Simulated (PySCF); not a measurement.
PySCF input (HF/def2-TZVPD):

```python
from pyscf import gto, scf, dft

mol = gto.M(
    atom='''
    Te   -0.00000000   -0.00000000   -0.03140517
    H     0.00000000    0.00000000    1.63306904
    ''',
    basis='def2-tzvpd',
    ecp='def2-tzvp',
    charge=0,
    spin=1,
    symmetry='C2v',
    verbose=4,
)

mf = scf.UHF(mol).density_fit(auxbasis='def2-universal-jkfit')
mf.conv_tol = 1e-9
mf.max_cycle = 100
mf.max_memory = 1500
mf.kernel()
if not mf.converged:
    mf = mf.newton()
    mf.kernel(mf.make_rdm1())
mf.analyze()
```

Output:

```
ECP def2-tzvp not found for  H
PySCF version 2.14.0

[INPUT] verbose = 4
[INPUT] num. atoms = 2
[INPUT] num. electrons = 25
[INPUT] charge = 0
[INPUT] spin (= nelec alpha-beta = 2S) = 1
[INPUT] symmetry C2v subgroup None
[INPUT] Mole.unit = angstrom
[INPUT] Symbol           X                Y                Z      unit          X                Y                Z       unit  Magmom
[INPUT]  1 Te     0.000000000000   0.000000000000  -0.031405170000 AA    0.000000000000   0.000000000000  -0.059347170195 Bohr   0.0
[INPUT]  2 H      0.000000000000   0.000000000000   1.633069040000 AA    0.000000000000   0.000000000000   3.086053228106 Bohr   0.0

nuclear repulsion = 7.63018915269345
point group symmetry = Coov, use subgroup C2v
symmetry origin: [0.00000000e+00 0.00000000e+00 7.13104197e-09]
symmetry axis x: [1. 0. 0.]
symmetry axis y: [0. 1. 0.]
symmetry axis z: [0. 0. 1.]
num. orbitals of irrep A1 = 30
num. orbitals of irrep A2 = 6
num. orbitals of irrep B1 = 16
num. orbitals of irrep B2 = 16
number of shells = 24
number of NR pGTOs = 112
number of NR cGTOs = 68
basis = def2-tzvpd
ecp = def2-tzvp

******** <class 'pyscf.df.df_jk.DFSymAdaptedUHF'> ********
method = DFSymAdaptedUHF
initial guess = minao
damping factor = 0
level_shift factor = 0
DIIS = <class 'pyscf.scf.diis.CDIIS'>
diis_start_cycle = 1
diis_space = 8
diis_damp = 0
SCF conv_tol = 1e-09
SCF conv_tol_grad = None
SCF max_cycles = 100
direct_scf = False
number electrons alpha = 13  beta = 12
Freeze 0 electrons in irreps []
    25 free electrons in irreps A1 A2 B1 B2
Set gradient conv threshold to 3.16228e-05
******** <class 'pyscf.df.df.DF'> ********
auxbasis = def2-universal-jkfit
init E= -224.881517835252
alpha HOMO (B2) = -0.886053062983517  LUMO (A1) = -0.42669907338545
beta  HOMO (B1) = -0.886053062983518  LUMO (B2) = -0.886053062983517

WARN: HOMO -0.886053062983517 >= LUMO -0.886053062983517

WARN: alpha-B1 HOMO -0.886053062983518 > system LUMO -0.886053062983517

WARN: alpha-B2 HOMO -0.886053062983517 > system LUMO -0.886053062983517

WARN: beta-B1 HOMO -0.886053062983518 > system LUMO -0.886053062983517
[...]
beta  HOMO (B1) = -0.318005171955188  LUMO (B2) = -0.0202567598111445
  HOMO = -0.318005171955  LUMO = -0.0202567598111  gap/eV = 8.10215
Extra cycle  E= -267.574514164947  delta_E= -2.44e-12  |g|= 6.57e-07  |ddm|= 2.7e-06
converged SCF energy = -267.574514164947  <S^2> = 0.76257516  2S+1 = 2.0125359
**** SCF Summaries ****
Total Energy =                        -267.574514164946891
Nuclear Repulsion Energy =               7.630189152693451
One-electron Energy =                 -482.527124377555310
Two-electron Energy =                  207.322421059914973
Two-electron Coulomb Energy =          227.424201405951379
DFT Exchange-Correlation Energy =      -20.101780346036406
HOMO-LUMO gap [eV] =                     8.102146979693629
Wave-function symmetry = B2
alpha occupancy for each irrep:     A1   A2   B1   B2
                                     6    1    3    3
beta  occupancy for each irrep:     A1   A2   B1   B2
                                     6    1    3    2
**** MO energy ****
alpha MO #1 (A1 #1), energy= -7.13043642360483 occ= 1
alpha MO #2 (B2 #1), energy= -5.10618789419061 occ= 1
alpha MO #3 (A1 #2), energy= -5.0954951614519 occ= 1
alpha MO #4 (B1 #1), energy= -5.08714304288727 occ= 1
alpha MO #5 (A1 #3), energy= -1.96136924605497 occ= 1
alpha MO #6 (B2 #2), energy= -1.95911523458461 occ= 1
alpha MO #7 (A2 #1), energy= -1.94995773483091 occ= 1
alpha MO #8 (B1 #2), energy= -1.94352409975159 occ= 1
alpha MO #9 (A1 #4), energy= -1.94294674106574 occ= 1
alpha MO #10 (A1 #5), energy= -0.832403389621056 occ= 1
alpha MO #11 (A1 #6), energy= -0.477719589646708 occ= 1
alpha MO #12 (B2 #3), energy= -0.390420539043948 occ= 1
alpha MO #13 (B1 #3), energy= -0.335593938631987 occ= 1
alpha MO #14 (A1 #7), energy= 0.0490000090202161 occ= 0
alpha MO #15 (B2 #4), energy= 0.0525353196074949 occ= 0
alpha MO #16 (B1 #4), energy= 0.0577689555962451 occ= 0
alpha MO #17 (A1 #8), energy= 0.0658403548652693 occ= 0
alpha MO #18 (A1 #9), energy= 0.101378351592053 occ= 0
alpha MO #19 (B2 #5), energy= 0.139819174311323 occ= 0
alpha MO #20 (A2 #2), energy= 0.149182788611739 occ= 0
alpha MO #21 (B1 #5), energy= 0.150680529903936 occ= 0
alpha MO #22 (A1 #10), energy= 0.15085321946017 occ= 0
alpha MO #23 (A1 #11), energy= 0.217806164883388 occ= 0
alpha MO #24 (A1 #12), energy= 0.244587178088671 occ= 0
alpha MO #25 (B2 #6), energy= 0.290752727756801 occ= 0
alpha MO #26 (B1 #6), energy= 0.311383172468997 occ= 0
alpha MO #27 (B2 #7), energy= 0.311891185190481 occ= 0
alpha MO #28 (B1 #7), energy= 0.322140990231273 occ= 0
alpha MO #29 (A1 #13), energy= 0.380173680310638 occ= 0
alpha MO #30 (A1 #14), energy= 0.441016845974733 occ= 0
alpha MO #31 (A2 #3), energy= 0.445494429216777 occ= 0
alpha MO #32 (B2 #8), energy= 0.451967567157976 occ= 0
alpha MO #33 (A1 #15), energy= 0.47627012475791 occ= 0
alpha MO #34 (B1 #8), energy= 0.476549720319385 occ= 0
alpha MO #35 (A1 #16), energy= 0.671622300333897 occ= 0
alpha MO #36 (A1 #17), energy= 0.768744175515212 occ= 0
alpha MO #37 (B2 #9), energy= 1.02100633813611 occ= 0
alpha MO #38 (B1 #9), energy= 1.02728342931637 occ= 0
alpha MO #39 (A1 #18), energy= 1.02923706171959 occ= 0
alpha MO #40 (A2 #4), energy= 1.02967638506145 occ= 0
alpha MO #41 (B2 #10), energy= 1.04037130867497 occ= 0
alpha MO #42 (B1 #10), energy= 1.06341945648856 occ= 0
alpha MO #43 (A1 #19), energy= 1.17998926943859 occ= 0
alpha MO #44 (B2 #11), energy= 1.23401518198129 occ= 0
alpha MO #45 (B1 #11), energy= 1.26896546291092 occ= 0
alpha MO #46 (A1 #20), energy= 1.39748009718178 occ= 0
alpha MO #47 (A1 #21), energy= 1.67478520372801 occ= 0
alpha MO #48 (B2 #12), energy= 1.69038950163784 occ= 0
alpha MO #49 (A2 #5), energy= 1.69869501805608 occ= 0
alpha MO #50 (A1 #22), energy= 1.706941151668 occ= 0
alpha MO #51 (B1 #12), energy= 1.71784921206719 occ= 0
alpha MO #52 (B2 #13), energy= 1.96843706132068 occ= 0
alpha MO #53 (B1 #13), energy= 1.97754496435388 occ= 0
alpha MO #54 (A1 #23), energy= 2.53747525715969 occ= 0
alpha MO #55 (A1 #24), energy= 3.05228932200565 occ= 0
alpha MO #56 (A1 #25), energy= 3.2395172670001 occ= 0
alpha MO #57 (A2 #6), energy= 3.239902192504 occ= 0
alpha MO #58 (B2 #14), energy= 3.24274111141869 occ= 0
alpha MO #59 (B1 #14), energy= 3.24285769384362 occ= 0
alpha MO #60 (B2 #15), energy= 3.29614991910812 occ= 0
alpha MO #61 (B1 #15), energy= 3.31333430854575 occ= 0
alpha MO #62 (A1 #26), energy= 3.45045757823835 occ= 0
alpha MO #63 (A1 #27), energy= 4.44698844608278 occ= 0
alpha MO #64 (B2 #16), energy= 39.4006842470044 occ= 0
alpha MO #65 (B1 #16), energy= 39.409674958967 occ= 0
alpha MO #66 (A1 #28), energy= 39.5012874613757 occ= 0
alpha MO #67 (A1 #29), energy= 41.6094010008888 occ= 0
alpha MO #68 (A1 #30), energy= 105.154222550061 occ= 0
beta  MO #1 (A1 #1), energy= -7.12427068205521 occ= 1
beta  MO #2 (A1 #2), energy= -5.09493295625008 occ= 1
beta  MO #3 (B2 #1), energy= -5.08914851636156 occ= 1
beta  MO #4 (B1 #1), energy= -5.08659289082564 occ= 1
beta  MO #5 (A1 #3), energy= -1.95364405547884 occ= 1
beta  MO #6 (B2 #2), energy= -1.95140405293891 occ= 1
beta  MO #7 (B1 #2), energy= -1.9431841296511 occ= 1
beta  MO #8 (A2 #1), energy= -1.94231717172383 occ= 1
beta  MO #9 (A1 #4), energy= -1.94039664210365 occ= 1
beta  MO #10 (A1 #5), energy= -0.760130389890623 occ= 1
beta  MO #11 (A1 #6), energy= -0.465939967620256 occ= 1
beta  MO #12 (B1 #3), energy= -0.318005171955188 occ= 1
beta  MO #13 (B2 #3), energy= -0.0202567598111445 occ= 0
beta  MO #14 (A1 #7), energy= 0.0494303696459424 occ= 0
beta  MO #15 (B1 #4), energy= 0.0582373608204234 occ= 0
beta  MO #16 (B2 #4), energy= 0.0639150497758987 occ= 0
beta  MO #17 (A1 #8), energy= 0.0706725899794973 occ= 0
beta  MO #18 (A1 #9), energy= 0.111989756939744 occ= 0
beta  MO #19 (B1 #5), energy= 0.151192819386218 occ= 0
beta  MO #20 (B2 #5), energy= 0.152815293468044 occ= 0
beta  MO #21 (A2 #2), energy= 0.161529956768941 occ= 0
beta  MO #22 (A1 #10), energy= 0.161691257976313 occ= 0
beta  MO #23 (A1 #11), energy= 0.222807243007294 occ= 0
beta  MO #24 (A1 #12), energy= 0.24729820454984 occ= 0
beta  MO #25 (B1 #6), energy= 0.314967074100796 occ= 0
beta  MO #26 (B2 #6), energy= 0.32039613996359 occ= 0
beta  MO #27 (B1 #7), energy= 0.322810633465529 occ= 0
beta  MO #28 (B2 #7), energy= 0.32912561270656 occ= 0
beta  MO #29 (A1 #13), energy= 0.385351003054421 occ= 0
beta  MO #30 (B1 #8), energy= 0.479709013718995 occ= 0
beta  MO #31 (A1 #14), energy= 0.480527993947739 occ= 0
beta  MO #32 (A2 #3), energy= 0.489063584489412 occ= 0
beta  MO #33 (A1 #15), energy= 0.492203353740782 occ= 0
beta  MO #34 (B2 #8), energy= 0.49224112100453 occ= 0
[...]
```
